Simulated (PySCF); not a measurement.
## Correlation energy of Po (polonium, neutral)

[Xe] 4f14 5d10 6s1 6p5, 6s spin antiparallel (an excited configuration). Calculation: PySCF 2.14, in def2-QZVPPD with the def2 core potential (60 electrons) (8s7p5d4f1g, 91 functions); a scalar-relativistic core potential. Frozen: 5s2 5p6 5d10; 6 electrons correlated.

MP2 pair energies summed by pair of shells (mhartree):

```json
{"pair": "6p-6p", "energy": "-101.34", "share (%)": "74.8"}
{"pair": "6s-6p", "energy": "-34.13", "share (%)": "25.2"}
```

Total MP2 correlation energy: -135.47 mhartree.

Same-spin part -20.74 and opposite-spin part -114.73 mhartree; SCS-MP2 scales them by 1/3 and 6/5 to -144.59 mhartree.
